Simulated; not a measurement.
Reactions of B2H4O2S, SMILES `OB(O)BS`.

Computed with an electronic-structure code on PBE0-D4/def2-TZVP structures; ΔE is electronic, products minus reactants. CCSD(T)/CBS is the MP2 limit (def2-TZVPP, def2-QZVPP) plus CCSD(T) − MP2 in def2-TZVPP, frozen cores. This one scheme is used for every species. def2 core potentials past Kr. For Se, Te outer-core shells are correlated without core-valence functions, which leaves a few kJ/mol of doubt a bond. Scalar relativity is left out up to krypton. Each species was taken in one conformer, which may not be the lowest.

(1) Order these by ΔE at CCSD(T)/CBS, lowest first. (Best estimate.)
A. `OB(O)BS` + `[CH3][AlH][Te][SiH3]` → `OB(O)[Te][SiH3]` + `[CH3][AlH][BH]S`
B. `OB(O)BS` + `[SiH3][SeH]` → `SB[SiH2][SeH]` + `OBO`
C. `OB(O)BS` + NH₃ → `NB(O)O` + `BS`
D. `OB(O)BS` + `[AlH2][SH]` → `[AlH2][S]BS` + `OBO`
E. `OB(O)BS` + `COCN` → `COBS` + `NCB(O)O`
F. `OB(O)BS` + `CC[SiH2]F` → `CCBS` + `OB(O)[SiH2]F`
G. `OB(O)BS` + ethanol → `CCOB(O)O` + `BS`

Largest T1 diagnostic: 0.015, for `OB(O)BS`.

Results:

(1) E (-194.4 kJ/mol), G (-141.6 kJ/mol), C (-100.8 kJ/mol), D (-75.2 kJ/mol), B (-11.2 kJ/mol), F (+16.6 kJ/mol), A (+103.0 kJ/mol).

Wall-clock times of runs on species here: PBE0-D4/def2-TZVP vibrational analysis (15 runs), 7.5 s to 4.3 min each. They ran on 2 to 4 threads of various AMD EPYC, Arm Neoverse and Intel Xeon processors (where recorded), plus one NVIDIA H100 GPU for one of the runs. Some shared hosts and GPUs; development build.
